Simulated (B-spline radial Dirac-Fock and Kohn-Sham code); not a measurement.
# Ionisation of each subshell: Sg

System: the free seaborgium atom, [Rn] 5f14 6d3 7s2 7p1 (not the ground configuration); nuclear rms radius 5.9666 fm (A = 269).

Calculated with a radial finite-basis atomic code, using Dirac-Fock ΔSCF + Breit + QED. Correlation and solid-state effects are left out. Energies are counted from the vacuum level.

All terms are in eV, carry their sign (relaxation lowers the binding energy) and add up to the binding energy; ⟨r⟩ is the mean radius of the orbital in the initial state.

```csv
subshell,−ε (Koopmans),relaxation,Breit,self-energy,vacuum polarisation,binding energy,⟨r⟩ (bohr)
K,166098.4,-124.15,-799.38,-626.99,197.68,164745.6,0.011
L1,33089.7,-75.13,-107.81,-114.40,35.89,32828.2,0.045
L2,32070.6,-82.39,-179.49,-20.02,7.22,31795.9,0.035
L3,24093.5,-72.45,-82.79,-10.51,-0.97,23926.8,0.048
M1,8823.6,-44.87,-22.76,-26.72,8.60,8737.8,0.118
M2,8349.8,-46.98,-37.99,-5.42,1.93,8261.4,0.109
M3,6430.6,-41.51,-16.40,-3.00,-0.31,6369.4,0.131
M4,5705.8,-45.88,-15.73,1.44,-0.35,5645.2,0.112
M5,5358.0,-44.24,-10.47,0.61,-0.32,5303.6,0.118
N1,2489.4,-23.85,-5.71,-7.48,2.43,2454.8,0.253
N2,2264.0,-24.26,-9.65,-1.38,0.53,2229.2,0.249
N3,1724.1,-21.34,-3.50,-0.73,-0.11,1698.4,0.289
N4,1373.5,-21.96,-2.96,0.46,-0.12,1348.9,0.281
N5,1281.0,-21.18,-1.61,0.24,-0.11,1258.3,0.293
N6,820.0,-22.64,-0.43,0.46,-0.09,797.3,0.273
N7,793.7,-22.22,0.18,0.36,-0.09,772.0,0.278
O1,626.2,-11.76,-1.42,-2.06,0.67,611.7,0.510
O2,527.7,-11.48,-2.37,-0.32,0.13,513.7,0.523
O3,382.1,-9.69,-0.68,-0.14,-0.04,371.6,0.603
O4,236.9,-8.93,-0.44,0.15,-0.04,227.7,0.650
O5,215.1,-8.45,-0.13,0.10,-0.04,206.6,0.677
O6,46.58,-6.59,0.14,0.11,-0.02,40.21,0.845
O7,42.65,-6.34,0.23,0.09,-0.02,36.60,0.868
P1,109.0,-4.11,-0.26,-0.44,0.15,104.4,1.094
P2,74.39,-3.78,-0.40,-0.04,0.02,70.19,1.187
P3,46.74,-2.75,-0.06,0.00,-0.02,43.92,1.441
"P4,5",10.31,-1.40,0.02,0.03,-0.01,8.95,2.231
Q1,10.80,-0.61,-0.02,-0.05,0.02,10.14,2.994
"Q2,3",4.40,-0.13,-0.01,0.01,0.00,4.26,5.022
```

For the deepest level, K (1s), the Breit terms make up -0.485 % of the binding energy, QED -0.261 % and orbital relaxation -0.075 %.

Spin-orbit splittings: 2p 7869.1 eV, 3p 1892.0 eV, 3d 341.6 eV, 4p 530.8 eV, 4d 90.59 eV, 4f 25.30 eV, 5p 142.1 eV, 5d 21.03 eV.
